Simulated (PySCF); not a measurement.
A PySCF script (with the pyscf-properties extension) for the NMR shieldings of `C1[O+](CC)[GaH2-][NH]CC1`, C5H14GaNO, on a GFN2-xTB geometry:

```python
import basis_set_exchange as bse
import numpy as np
from pyscf import gto, dft
from pyscf.prop import nmr

atoms = """
C     2.706445    0.992053   -0.030164
C     1.311803    1.542472   -0.255857
O     0.357827    0.528462    0.021061
C    -0.987358    0.963647   -0.149261
C    -1.953154   -0.002263    0.525462
C    -2.164382   -1.289219   -0.265604
N    -0.896235   -1.981271   -0.420772
Ga    0.687321   -1.549851    0.404909
H     3.441119    1.788039   -0.120959
H     2.767835    0.554889    0.967446
H     2.924090    0.216112   -0.762166
H     1.122584    2.394726    0.415066
H     1.192634    1.885538   -1.293571
H    -1.084813    1.957654    0.312284
H    -1.213689    1.054182   -1.220005
H    -2.910817    0.503325    0.665868
H    -1.539392   -0.263469    1.504797
H    -2.595768   -1.042141   -1.250132
H    -2.907046   -1.902454    0.269553
H    -1.040908   -2.882833   -0.862671
H     1.906016   -2.057362   -0.398569
H     0.865477   -1.390850    1.942436
"""
names = dict.fromkeys(["C", "O", "N", "Ga", "H"], "pcSseg-1")
basis = {el: gto.basis.parse(bse.get_basis(n, elements=[el], fmt="nwchem")) for el, n in names.items()}
mol = gto.M(atom=atoms, basis=basis, charge=0, verbose=0)
mf = dft.RKS(mol, xc="PBE0")
mf.grids.level = 2
mf.grids.alignment = dft.numint.BLKSIZE   # the property module wants whole blocks of grid points
mf.conv_tol = 1e-9
mf.kernel()

calc = nmr.RKS(mf)   # GIAO
C = mf.mo_coeff
Co = C[:, mf.mo_occ > 0]
resp = mf.gen_response(singlet=True, hermi=2)
def vind(x):   # induced exchange potential for any number of trial vectors
    d = np.einsum("pi,xij,qj->xpq", C, 2 * x.reshape(-1, C.shape[1], Co.shape[1]), Co, optimize=True)
    return np.einsum("xpq,pi,qj->xij", resp(d - d.transpose(0, 2, 1)), C, Co, optimize=True).ravel()
mo1, _ = nmr.rhf.solve_mo1(calc, with_cphf=vind)
sigma = calc.kernel(mo1)
for i, s in enumerate(sigma):   # ppm
    w = np.linalg.eigvalsh((s + s.T) / 2)
    print("%2d %-2s iso %8.1f  s11 %8.1f  s22 %8.1f  s33 %8.1f" % (i, mol.atom_pure_symbol(i), w.mean(), *w))
```

Problem. What does it print?

Solution. 
```
 0 C  iso    170.0  s11    153.4  s22    173.1  s33    183.5
 1 C  iso    113.2  s11     74.3  s22     97.1  s33    168.0
 2 O  iso    285.2  s11    214.4  s22    298.6  s33    342.7
 3 C  iso    106.3  s11     70.7  s22     95.5  s33    152.7
 4 C  iso    152.1  s11    142.2  s22    155.8  s33    158.3
 5 C  iso    134.2  s11    122.3  s22    129.8  s33    150.4
 6 N  iso    229.2  s11    183.9  s22    222.7  s33    281.0
 7 Ga iso   1446.6  s11   1350.6  s22   1455.5  s33   1533.8
 8 H  iso     30.6  s11     26.2  s22     27.3  s33     38.3
 9 H  iso     29.8  s11     25.2  s22     30.1  s33     34.2
10 H  iso     29.6  s11     25.1  s22     29.5  s33     34.1
11 H  iso     28.1  s11     23.6  s22     27.2  s33     33.4
12 H  iso     27.9  s11     23.3  s22     27.1  s33     33.1
13 H  iso     27.9  s11     22.8  s22     28.2  s33     32.7
14 H  iso     27.7  s11     23.8  s22     26.6  s33     32.6
15 H  iso     30.0  s11     24.9  s22     28.0  s33     37.3
16 H  iso     29.1  s11     26.3  s22     28.2  s33     32.7
17 H  iso     28.2  s11     23.5  s22     26.2  s33     34.9
18 H  iso     27.8  s11     22.4  s22     26.3  s33     34.8
19 H  iso     31.5  s11     21.6  s22     29.5  s33     43.5
20 H  iso     27.1  s11     20.4  s22     23.0  s33     37.8
21 H  iso     26.6  s11     20.5  s22     22.2  s33     37.0
```

These numbers come from an equivalent density-fitted implementation of the same equations, which agrees with the script to about 0.01 ppm for H and up to a few tenths of a ppm for heavy atoms, so last digits may differ.

Relativistic effects, spin–orbit coupling among them, are left out; they matter for Ga and for the light atoms bonded to it.

Size and cost of the density-fitted run: 230 basis functions, 99 s wall time on 1 thread of an Arm Neoverse N1, shared host; peak memory 1.1 GiB.
